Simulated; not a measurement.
Am+, 94 electrons, occupied as [Rn] 5f7.25 7s0.75 (fractional occupations, a model configuration).

Method: scalar-relativistic Kohn-Sham, SCAN, spin-unpolarised, spherical densities, finite nucleus; meta-GGA in the generalised Kohn-Sham scheme; Fermi nuclear charge, rms radius 5.9048 fm; computed with a radial shooting solver on a logarithmic mesh with Libxc functionals.

Energy parts (hartree):
| part | energy |
|---|---|
| total | -30370.3672 |
| kinetic | 36164.8844 |
| electron-nucleus | -77273.5401 |
| Hartree | 11239.9435 |
| exchange-correlation | -501.6550 |

Orbitals (lengths in bohr, moments of r in powers of bohr):
orbital  occ.  eigenvalue (hartree)      <r>       <r^4>      <r^2>   <1/r>
1s          2             -4613.433  0.01301   1.651e-07  0.0002390   130.0
2s          2             -874.8842  0.05457  0.00002221   0.003551   30.69
2p          6             -718.7564  0.05131  0.00002090   0.003231   25.17
3s          2             -223.9055   0.1408   0.0007804    0.02273   11.29
3p          6             -180.7294   0.1458   0.0009550    0.02469   9.744
3d         10             -144.9040   0.1330   0.0007429    0.02065   8.996
4s          2             -58.54317   0.3039     0.01548     0.1042   4.930
4p          6             -44.40799   0.3284     0.02180     0.1224   4.309
4d         10             -30.72364   0.3404     0.02722     0.1332   3.890
4f         14             -16.50461   0.3339     0.02982     0.1301   3.547
5s          2             -13.29286   0.6271      0.2694     0.4392   2.241
5p          6              -8.86571   0.7062      0.4456     0.5594   1.929
5d         10              -4.32383   0.8239      0.8980     0.7710   1.610
6s          2              -2.06493    1.394       6.876      2.176  0.9454
6p          6              -1.05130    1.756       18.47      3.482  0.7328
7s       0.75              -0.31653    3.745       373.8      15.78  0.3354
5f       7.25              -0.28287    1.367       15.18      2.391   1.003

The highest occupied level is 5f at -7.697 eV. The density falls to 0.001 e/bohr^3 at r = 4.41 bohr. The electron density at the nucleus is 8.749e+06 e/bohr^3 (large components only). Summed over all electrons, <r^2> = 70.88 bohr^2, which gives a Langevin (diamagnetic) susceptibility term of -56.1 x 10^-6 cm^3/mol.

Run time: the calculation behind this needed 0.13 s (wall time) on one thread (processor not recorded).
